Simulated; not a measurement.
Relaxation of F5Si2 (intended: SMILES F[Si](F)[Si](F)(F)F; reference geometry (rough xTB geometry)). Method: PBE0/def2-TZVP, unrestricted.

Input:
```yaml
crystal:
  periodic: [false, false, false]
  atoms:
    - { symbol: F, position_ang: [1.9686, -1.3991, 0.3023] }
    - { symbol: Si, position_ang: [1.3144, -0.169, -0.4965] }
    - { symbol: F, position_ang: [2.2087, 1.0088, 0.1408] }
    - { symbol: Si, position_ang: [-0.8704, 0.0631, 0.0095] }
    - { symbol: F, position_ang: [-1.636, -0.3298, 1.3488] }
    - { symbol: F, position_ang: [-1.3142, 1.5694, -0.2081] }
    - { symbol: F, position_ang: [-1.6712, -0.7434, -1.0967] }
basis:
  gaussian: { orbitals: def2-TZVP }
hamiltonian:
  xc: pbe0
magnetization:
  spin_polarized: true
  initial_magnetization: 1
relax:
  f_tol: 0.004
  max_steps: 150
  escape_saddle: false
```

Output:

```
[...]
[...]
integrals: 0.16 GiB planned
1316 factors; their error is unknown
mean field: 2.04 GiB planned
mean field evaluation 1: about -29327.8612 eV, gradient 4.8e1 eV
mean field evaluation 2: about -29316.9548 eV, gradient 7.9e1 eV
mean field evaluation 4: about -29334.0674 eV, gradient 2.3e0 eV
mean field evaluation 8: about -29334.2043 eV, gradient 5.0e-2 eV
mean field evaluation 16: about -29334.2043 eV, gradient 7.4e-5 eV
mean field -29334.20429539 eV, -1078.0121244177 hartree, gradient 7.4e-5 eV, S^2 0.755092; 0 other end points of the search recorded, 0 dependent functions left out
the calculation of the forces begins
reference -29334.20432269 eV, -1078.0121254210 hartree; 37, 36 occupied and 192, 193 virtual orbitals, 1316 factors
relax step   1: F+E_penalty+E_count = -29334.20429539 eV  Δ(F+E_penalty+E_count) = +0.000e0 eV  max|allowed force component| = 3.164e0 eV/Å  Δτ_max = 0.0000 Å  (30 SCF iters, accepted)
these checks for a lower state are left out or cut short: starts, cluster_reference, orbital_swaps, neighbouring_geometries, increment
integrals: 0.16 GiB planned
1316 factors; their error is unknown
mean field: 2.04 GiB planned
mean field -29334.41995888 eV, -1078.0200499050 hartree, gradient 1.7e-5 eV, S^2 0.754620; 0 other end points of the search recorded, 0 dependent functions left out
the calculation of the forces begins
reference -29334.41998642 eV, -1078.0200509171 hartree; 37, 36 occupied and 192, 193 virtual orbitals, 1316 factors
relax step   2: F+E_penalty+E_count = -29334.41995888 eV  Δ(F+E_penalty+E_count) = -2.157e-1 eV  max|allowed force component| = 1.479e0 eV/Å  Δτ_max = 0.0868 Å  (33 SCF iters, accepted)
these checks for a lower state are left out or cut short: starts, cluster_reference, orbital_swaps, neighbouring_geometries, increment
integrals: 0.16 GiB planned
1316 factors; their error is unknown
mean field: 2.04 GiB planned
mean field -29334.43836966 eV, -1078.0207264884 hartree, gradient 1.8e-5 eV, S^2 0.754944; 0 other end points of the search recorded, 0 dependent functions left out
the calculation of the forces begins
reference -29334.43839641 eV, -1078.0207274715 hartree; 37, 36 occupied and 192, 193 virtual orbitals, 1316 factors
relax step   3: F+E_penalty+E_count = -29334.43836966 eV  Δ(F+E_penalty+E_count) = -1.841e-2 eV  max|allowed force component| = 1.299e0 eV/Å  Δτ_max = 0.1939 Å  (39 SCF iters, accepted)
these checks for a lower state are left out or cut short: starts, cluster_reference, orbital_swaps, neighbouring_geometries, increment
integrals: 0.16 GiB planned
1316 factors; their error is unknown
mean field: 2.04 GiB planned
mean field evaluation 32: about -29334.2190 eV, gradient 5.2e0 eV
mean field -29334.50206191 eV, -1078.0230671355 hartree, gradient 1.1e-5 eV, S^2 0.754170; 0 other end points of the search recorded, 0 dependent functions left out
the calculation of the forces begins
reference -29334.50208911 eV, -1078.0230681351 hartree; 37, 36 occupied and 192, 193 virtual orbitals, 1316 factors
relax step   4: F+E_penalty+E_count = -29334.50206191 eV  Δ(F+E_penalty+E_count) = -6.369e-2 eV  max|allowed force component| = 2.295e-1 eV/Å  Δτ_max = 0.0801 Å  (32 SCF iters, accepted)
these checks for a lower state are left out or cut short: starts, cluster_reference, orbital_swaps, neighbouring_geometries, increment
integrals: 0.16 GiB planned
1316 factors; their error is unknown
mean field: 2.04 GiB planned
mean field -29334.50992917 eV, -1078.0233562521 hartree, gradient 2.4e-5 eV, S^2 0.754449; 0 other end points of the search recorded, 0 dependent functions left out
the calculation of the forces begins
reference -29334.50995636 eV, -1078.0233572513 hartree; 37, 36 occupied and 192, 193 virtual orbitals, 1316 factors
relax step   5: F+E_penalty+E_count = -29334.50992917 eV  Δ(F+E_penalty+E_count) = -7.867e-3 eV  max|allowed force component| = 8.300e-2 eV/Å  Δτ_max = 0.0935 Å  (32 SCF iters, accepted)
these checks for a lower state are left out or cut short: starts, cluster_reference, orbital_swaps, neighbouring_geometries, increment
integrals: 0.16 GiB planned
1316 factors; their error is unknown
mean field: 2.04 GiB planned
mean field -29334.51031248 eV, -1078.0233703383 hartree, gradient 2.3e-5 eV, S^2 0.754317; 0 other end points of the search recorded, 0 dependent functions left out
the calculation of the forces begins
reference -29334.51033974 eV, -1078.0233713400 hartree; 37, 36 occupied and 192, 193 virtual orbitals, 1316 factors
relax step   6: F+E_penalty+E_count = -29334.51031248 eV  Δ(F+E_penalty+E_count) = -3.833e-4 eV  max|allowed force component| = 1.044e-1 eV/Å  Δτ_max = 0.0604 Å  (33 SCF iters, accepted)
these checks for a lower state are left out or cut short: starts, cluster_reference, orbital_swaps, neighbouring_geometries, increment
integrals: 0.16 GiB planned
1316 factors; their error is unknown
mean field: 2.04 GiB planned
mean field -29334.51180607 eV, -1078.0234252269 hartree, gradient 1.4e-5 eV, S^2 0.754436; 0 other end points of the search recorded, 0 dependent functions left out
the calculation of the forces begins
reference -29334.51183318 eV, -1078.0234262232 hartree; 37, 36 occupied and 192, 193 virtual orbitals, 1316 factors
relax step   7: F+E_penalty+E_count = -29334.51180607 eV  Δ(F+E_penalty+E_count) = -1.494e-3 eV  max|allowed force component| = 2.336e-2 eV/Å  Δτ_max = 0.0271 Å  (34 SCF iters, accepted)
these checks for a lower state are left out or cut short: starts, cluster_reference, orbital_swaps, neighbouring_geometries, increment
integrals: 0.16 GiB planned
1316 factors; their error is unknown
mean field: 2.04 GiB planned
mean field evaluation 64: about -29334.5120 eV, gradient 6.1e-4 eV
mean field -29334.51196636 eV, -1078.0234311175 hartree, gradient 1.1e-5 eV, S^2 0.754431; 0 other end points of the search recorded, 0 dependent functions left out
the calculation of the forces begins
reference -29334.51199343 eV, -1078.0234321123 hartree; 37, 36 occupied and 192, 193 virtual orbitals, 1316 factors
relax step   8: F+E_penalty+E_count = -29334.51196636 eV  Δ(F+E_penalty+E_count) = -1.603e-4 eV  max|allowed force component| = 5.083e-3 eV/Å  Δτ_max = 0.0212 Å  (34 SCF iters, accepted)
these checks for a lower state are left out or cut short: starts, cluster_reference, orbital_swaps, neighbouring_geometries, increment
integrals: 0.16 GiB planned
1316 factors; their error is unknown
mean field: 2.04 GiB planned
mean field -29334.51200647 eV, -1078.0234325913 hartree, gradient 2.6e-5 eV, S^2 0.754443; 0 other end points of the search recorded, 0 dependent functions left out
the calculation of the forces begins
reference -29334.51203350 eV, -1078.0234335845 hartree; 37, 36 occupied and 192, 193 virtual orbitals, 1316 factors
relax step   9: F+E_penalty+E_count = -29334.51200647 eV  Δ(F+E_penalty+E_count) = -4.010e-5 eV  max|allowed force component| = 7.618e-3 eV/Å  Δτ_max = 0.0171 Å  (33 SCF iters, accepted)
these checks for a lower state are left out or cut short: starts, cluster_reference, orbital_swaps, neighbouring_geometries, increment
integrals: 0.16 GiB planned
1316 factors; their error is unknown
mean field: 2.04 GiB planned
mean field -29334.51200982 eV, -1078.0234327145 hartree, gradient 5.6e-5 eV, S^2 0.754443; 0 other end points of the search recorded, 0 dependent functions left out
the calculation of the forces begins
reference -29334.51203685 eV, -1078.0234337077 hartree; 37, 36 occupied and 192, 193 virtual orbitals, 1316 factors
relax step  10: F+E_penalty+E_count = -29334.51200982 eV  Δ(F+E_penalty+E_count) = -3.353e-6 eV  max|allowed force component| = 2.746e-3 eV/Å  Δτ_max = 0.0014 Å  (24 SCF iters, accepted)
integrals: 0.16 GiB planned
1316 factors; their error is unknown
mean field: 2.04 GiB planned
mean field -29334.51200982 eV, -1078.0234327145 hartree, gradient 5.6e-5 eV, S^2 0.754443; 1 other end points of the search recorded, 0 dependent functions left out
the calculation of the forces begins
reference -29334.51203685 eV, -1078.0234337077 hartree; 37, 36 occupied and 192, 193 virtual orbitals, 1316 factors
Total energy: -29334.51203685 eV, -1078.0234337077 hartree
Atom 0 at     1.870864    -1.519996    -0.021570 Å, force     0.000793     0.001184     0.000684 eV/Å
Atom 1 at     1.393705    -0.061217    -0.445743 Å, force    -0.000993     0.000006    -0.000904 eV/Å
Atom 2 at     2.148319     0.969787     0.504604 Å, force     0.001025    -0.001105     0.000647 eV/Å
Atom 3 at    -0.933045     0.113894    -0.046647 Å, force     0.002746    -0.001021    -0.002175 eV/Å
Atom 4 at    -1.395664    -0.150749     1.437204 Å, force    -0.001292     0.000247    -0.000687 eV/Å
Atom 5 at    -1.403646     1.564193    -0.449512 Å, force    -0.001228     0.000352     0.000828 eV/Å
Atom 6 at    -1.680632    -0.915912    -0.978235 Å, force    -0.001051     0.000338     0.001607 eV/Å
Dipole moment:     0.112363     0.029076    -0.196841 e Å
```

Vibrations at the relaxed geometry, end of the output:

```
the calculation of the forces begins
reference -29334.51198367 eV, -1078.0234317536 hartree; 37, 36 occupied and 192, 193 virtual orbitals, 1316 factors
Total energy: -29334.51203363 eV, -1078.0234335895 hartree
Atom 0 at     1.870864    -1.519996    -0.021570 Å, force     0.000739     0.001219     0.000647 eV/Å
Atom 1 at     1.393704    -0.061217    -0.445743 Å, force    -0.000937    -0.000007    -0.000804 eV/Å
Atom 2 at     2.148319     0.969787     0.504604 Å, force     0.001026    -0.001124     0.000615 eV/Å
Atom 3 at    -0.933045     0.113894    -0.046647 Å, force     0.002698    -0.000770    -0.002365 eV/Å
Atom 4 at    -1.395664    -0.150749     1.437204 Å, force    -0.001303     0.000161    -0.000612 eV/Å
Atom 5 at    -1.403646     1.564193    -0.449512 Å, force    -0.001183     0.000216     0.000848 eV/Å
Atom 6 at    -1.680632    -0.915912    -0.978235 Å, force    -0.001040     0.000305     0.001670 eV/Å
Dipole moment:     0.112362     0.029079    -0.196844 e Å
Vibrations: 28.81 89.81 103.39 194.13 195.93 289.99 309.93 324.55 346.31 484.01 830.76 889.59 932.49 978.51 979.29 cm⁻¹, zero-point energy 0.432551 eV
```

Outcome: the intended bonds are there; minimum. <S²> = 0.75. Bonds are judged by distance (1.2 times the sum of covalent radii, 1.32 for bridging hydrogen, 1.5 where pieces are held stiffly; atoms across a flat four-ring of two O, N, S or halogen bridges, and doubly bridged s-block atoms, are not joined).
